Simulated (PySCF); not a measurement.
CH8BNO2Si, SMILES C[SiH2]NB(O)O. Heavy atoms are numbered as in [SiH2:1]([CH3:2])[NH:3][B:4]([OH:5])[OH:6]. Hydrogens are named by the atom that carries them.

Coordinates come from a r2SCAN-D4/def2-SVP optimisation. The structure was generated by enumeration, and PubChem lists no compound with its InChIKey, so it may never have been made. One conformer was computed; it need not be the lowest.

These are M06-2X/def2-TZVP run with PySCF values and carry that method's errors.

Atomic charges (e), one atom of each kind:

```
atom        Mulliken  meta-Löwdin  Löwdin    IAO
----------  --------  -----------  ------  -----
Si1 (SiH2)      0.31         0.79    0.24   0.96
C2 (CH3)       -0.54        -0.61   -0.47  -0.75
N3 (NH)        -0.53        -0.65    0.01  -0.78
B4              0.40         0.50   -1.06   0.58
O5 (OH)        -0.44        -0.55    0.17  -0.58
H on Si1       -0.03        -0.11   -0.03  -0.14
H on C2         0.15         0.13    0.13   0.15
H on N3         0.23         0.23    0.20   0.27
H on O5         0.31         0.35    0.20   0.36
```

Computed Mayer and Wiberg (Löwdin basis) orders of the bonds:
```tsv
bond	Mayer	Wiberg
Si1–C2	0.97	1.24
Si1–N3	1.04	1.28
N3–B4	1.16	1.60
B4–O5	1.29	1.95
B4–O6	1.28	1.94
```
